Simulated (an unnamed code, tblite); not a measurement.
Forces on cis-NiI2(PMe2H)2 (C4H14I2NiP2) at its r2SCAN-D4/def2-SVP geometry. The state is a singlet with charge 0.

In the def2 sets I takes a core potential; there is no spin–orbit coupling. The xTB rows come from tblite. The restricted singlet is unstable towards broken spin symmetry in Hartree–Fock (as tested in another run); at PBE-D4/def2-TZVP this wasn't settled. The order of the spin states hangs on the level: the triplet lies 0.16 eV below the singlet at PBE0-D4/def2-TZVP, but 0.95 eV above it at GFN1-xTB.

GFN1-xTB (tblite), largest force 0.95 eV/Å:

```xyz
23
positions Å, forces eV/Å
Ni    0.852    0.878   -0.396    0.343    0.387   -0.144
I     3.165    1.544    0.418   -0.398   -0.445    0.178
I     0.783    2.682   -2.184   -0.410   -0.434    0.178
P    -1.118    0.369   -1.043    0.852    0.033    0.428
C    -2.442    1.608   -0.786   -0.441    0.095   -0.056
C    -1.360   -0.229   -2.757   -0.301   -0.143   -0.309
H    -1.691   -0.732   -0.334   -0.109    0.314   -0.349
H    -2.442    1.930    0.265   -0.072   -0.084   -0.335
H    -3.423    1.176   -1.038    0.221    0.320    0.108
H    -2.234    2.482   -1.419   -0.145   -0.215    0.189
H    -1.128    0.589   -3.453   -0.104   -0.272    0.125
H    -0.670   -1.062   -2.954   -0.263    0.234    0.011
H    -2.398   -0.571   -2.897    0.363    0.077   -0.161
P     0.922   -0.639    1.103   -0.229    0.559   -0.739
C     2.213   -1.932    0.994    0.176   -0.378    0.198
C     0.942   -0.103    2.854    0.017   -0.129    0.427
H    -0.236   -1.476    1.131    0.418    0.063    0.231
H     2.194   -2.384   -0.009    0.033    0.079    0.342
H     2.035   -2.712    1.751    0.240    0.151   -0.291
H     3.196   -1.466    1.147   -0.233   -0.211   -0.031
H     1.884    0.431    3.048   -0.278   -0.159    0.037
H     0.106    0.588    3.035    0.261   -0.236    0.015
H     0.851   -0.973    3.523    0.058    0.395   -0.050
```

GFN2-xTB (tblite), largest force 1.07 eV/Å:

```
Ni 0.692 0.765 -0.299
I -0.560 -0.175 -0.180
I -0.002 -0.443 0.425
P -0.331 -0.187 -0.014
C -0.106 0.048 -0.011
C -0.057 -0.032 -0.094
H 0.035 0.254 -0.212
H -0.012 -0.098 -0.276
H 0.349 0.119 0.060
H -0.123 -0.218 0.147
H -0.114 -0.228 0.138
H -0.197 0.210 0.060
H 0.337 0.138 0.075
P -0.108 -0.303 0.203
C 0.064 -0.093 0.039
C 0.010 -0.006 0.111
H 0.296 0.131 0.078
H -0.008 0.108 0.274
H 0.043 0.285 -0.234
H -0.230 -0.176 0.000
H -0.236 -0.168 0.012
H 0.211 -0.198 -0.043
H 0.047 0.268 -0.257
```

PBE-D4/def2-TZVP (unnamed code), largest force 0.21 eV/Å:

```
Ni 0.136 0.153 -0.058
I -0.057 -0.046 0.007
I -0.036 -0.055 0.034
P -0.089 0.005 -0.056
C -0.066 0.077 0.024
C 0.007 -0.039 -0.099
H -0.001 -0.024 0.022
H 0.009 -0.028 -0.063
H 0.065 0.020 0.010
H 0.008 -0.062 0.037
H -0.003 -0.041 0.060
H -0.040 0.051 0.025
H 0.062 0.026 0.015
P 0.038 -0.055 0.082
C 0.074 -0.072 -0.026
C -0.001 0.046 0.093
H -0.032 -0.008 -0.006
H -0.010 0.035 0.060
H 0.007 0.054 -0.043
H -0.070 -0.009 -0.015
H -0.057 -0.032 -0.034
H 0.047 -0.045 -0.022
H 0.010 0.048 -0.048
```

Wall times with 23 atoms in the input: PBE-D4/def2-TZVP single point in the unnamed code, 26 s on 6 threads, on Intel Xeon at 2.5 GHz. Each time covers all that its run computed. The hosts were shared with other jobs. The unnamed code was a development build.
